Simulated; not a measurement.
Values are calculated unless marked as measured or tabulated.
Fractional charge and spin in the 6p shell of radon: the spin-up occupation runs from 2 to 3 and the spin-down occupation from 0 to 1; the fullest corner is Rn2+, [Hg] 6p(up 3, down 1). Code: a radial shooting solver on a logarithmic mesh with Libxc functionals. Model: scalar-relativistic Kohn-Sham, PBE, spin-polarised, spherical densities, finite nucleus; Fermi nuclear charge, rms radius of each element as measured or else 0.836 A^(1/3) + 0.57 fm. Energy (eV) above the fullest corner. The planes named below are the two flat planes that join the four corners, with an edge along up + down = one added electron.

\begin{tabular}{lrrrrr}
down \ up & 2 & 2.25 & 2.5 & 2.75 & 3 \\ \hline
0 & 69.089 & 58.014 & 47.567 & 37.740 & 28.529 \\
0.25 & 58.485 & 48.080 & 38.294 & 29.120 & 20.553 \\
0.5 & 48.481 & 38.738 & 29.605 & 21.076 & 13.144 \\
0.75 & 39.072 & 29.982 & 21.494 & 13.600 & 6.296 \\
1 & 30.252 & 21.807 & 13.955 & 6.688 & 0.000 \\
\end{tabular}

Corners above the fullest one (they belong to Rn3+ and the next ion): (up 3, down 0) 28.529 eV, (up 2, down 1) 30.252 eV, (up 2, down 0) 69.089 eV. With half an added electron in each spin the energy lies 0.214 eV from the planes, and with half an added electron in spin up alone -1.242 eV. The planes are only a guide here: the flat-plane condition holds for ground states with one frontier orbital, while this shell is degenerate and averaged over m.

Timing: 25 timed runs behind this took 0.32 to 3.5 s of wall time each (median 0.32 s), on one thread (processor not recorded).
